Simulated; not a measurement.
Species: Rf4+. Configuration: [Xe] 4f14 5d10 5f14 6p6 6d2 (not the ground configuration). Calculated with a radial shooting solver on a logarithmic mesh with Libxc functionals: Dirac Kohn-Sham, B86b exchange with PBE correlation, spin-unpolarised, spherical densities, finite nucleus; open shells fill j = l - 1/2 first; Fermi nuclear charge, rms radius 5.95 fm (estimated from 0.836 A^(1/3) + 0.57 fm).

Spin-orbit splittings of the eigenvalues, e(l+1/2) - e(l-1/2), with zeta = 2 splitting/(2l+1) and mean radii in bohr:

shell  occ.  splitting (eV)  zeta (eV)  <r> j=l-1/2  <r> j=l+1/2
2p        6            7193       4795      0.03662      0.04863
3p        6            1709       1140       0.1130       0.1344
3d       10           317.5      127.0       0.1151       0.1211
4p        6           472.1      314.7       0.2575       0.2976
4d       10           81.69      32.67       0.2903       0.3015
4f       14           23.21      6.630       0.2826       0.2879
5p        6           126.4      84.26       0.5391       0.6220
5d       10           18.51      7.402       0.6721       0.6993
5f       14           3.125     0.8930       0.8988       0.9224
6p        6           22.45      14.97        1.226        1.455
6d        2           1.945     0.7781        1.889        1.973
6f        0          0.1398    0.03995        3.562        3.603
7p        0           4.245      2.830        2.838        3.238

The run behind this took 0.3 s of wall time on one thread of Arm Neoverse N1. The host was shared with other jobs, which can slow a run.
